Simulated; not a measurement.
Species: Cr13+. Configuration: [He] 2s1 2p6 3s2 (not the ground configuration).

Calculated with a radial shooting solver on a logarithmic mesh with Libxc functionals: scalar-relativistic Kohn-Sham, PBEsol, spin-polarised, spherical densities, finite nucleus; open shells are filled with parallel spins first; Fermi nuclear charge, rms radius 3.6452 fm.

Energy parts (eV):
part                      energy
total                 -25903.017
kinetic                26189.152
electron-nucleus      -57037.033
Hartree                 5901.400
exchange-correlation    -956.537

Orbitals (lengths in bohr, moments of r in powers of bohr):
orbital  occ.  eigenvalue (eV)       <r^4>
1s up       1        -6323.175  0.00007562
1s down     1        -6319.125  0.00007563
2s up       1        -1072.178     0.01590
2s down     0        -1065.208     0.01605
2p up       3        -972.6213     0.01190
2p down     3        -966.4466     0.01198
3s up       1        -381.3490      0.5530
3s down     1        -380.4206      0.5582

The highest occupied level is 3s down at -380.42 eV. The configuration is held as typed, so some empty levels lie below it. The spin density at the nucleus is 501.0 e/bohr^3 (1s 4.1, 2s 496.3, 3s 0.5).

The calculation behind this needed 0.11 s of wall time on one thread (processor not recorded).
